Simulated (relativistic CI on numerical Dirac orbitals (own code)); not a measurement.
# Hyperfine structure of Pa⁵⁵⁺, mass number 231

Computed by Dirac-Coulomb-Breit CI, separate exchange-only KLI orbitals for each configuration, model QED (radiative potential, 1s self-energy scaled to tabulated hydrogen-like ionisation energies), unscaled Slater integrals (own radial code, finite nucleus).

Configurations in the expansion (outside the closed core [Ar] 3d10): 4s2 4p6, 4s2 4p5 4d, 4s2 4p5 4f, 4s 4p6 4d, 4s 4p6 4f, 4p6 4d 4f, 4s2 4p5 5s, 4p6 4d2, 4p5 4d3, 4p5 4d2 4f, 4p5 4d2 5s, 4p6 4f2, 4p5 4d 4f2, 4p5 4f3, 4p5 4f2 5s. Double excitations out of closed p, d and f shells are left out; levels of such configurations are missing from the list, as are those of other unlisted configurations, and high levels can miss mixing partners.

Nuclear spin I = 3/2, μ = 1.99 μN, Q = -1.72 b (tables of Stone and Pyykkö). The electronic factors are computed for point nuclear moments, without core polarisation or the Bohr-Weisskopf and QED corrections.

| Level | E (Ry) | A (GHz) | B (GHz) |
| --- | --- | --- | --- |
| 4s2 4p5 4d 3P°_1 | 15.9920 | 123.4 | -146 |
| 4s2 4p5 4d 3F°_3 | 16.1857 | 133.3 | 404 |
| 4s2 4p5 4d 3D°_2 | 16.3377 | 133.2 | 18.4 |
| 4s2 4p5 4d 3F°_4 | 20.0769 | 87.7 | 394 |
| 4s2 4p5 4d 3D°_3 | 20.8688 | 75.75 | -173 |
| 4s2 4p5 4d 1P°_1 | 22.6157 | -65.66 | 2.11 |
| 4s2 4p5 4d 3F°_2 | 36.8172 | 660.1 | -105 |
| 4s2 4p5 4f 3D_1 | 39.0010 | -127.3 | 39.8 |

Levels with J = 0, under 50 % of one LS term, or S terms without an open s electron are left out. Small factors come from cancelling terms and can be off by tens of per cent or more.

At this charge energies of transitions that change n are usually good to better than 1 %, and those within a shell (Δn = 0) to a few per cent.

Question: Give the hyperfine levels of 4s2 4p5 4d 3F°_2 relative to its centre of gravity.

Answer: With K = F(F + 1) − I(I + 1) − J(J + 1), E = AK/2 + B[¾K(K + 1) − I(I + 1)J(J + 1)]/[2I(2I − 1)J(2J − 1)]: F = 1/2: -3062, F = 3/2: -1980, F = 5/2: -264.7, F = 7/2: 1954 GHz.

LS names give the leading component of a level, which can be under half, so a name can repeat, a term be missing and a line seem to break the LS rules.

The calculation behind this took 1.4 s on one thread of Arm Neoverse V1. The host was shared with other jobs, which can slow a run.
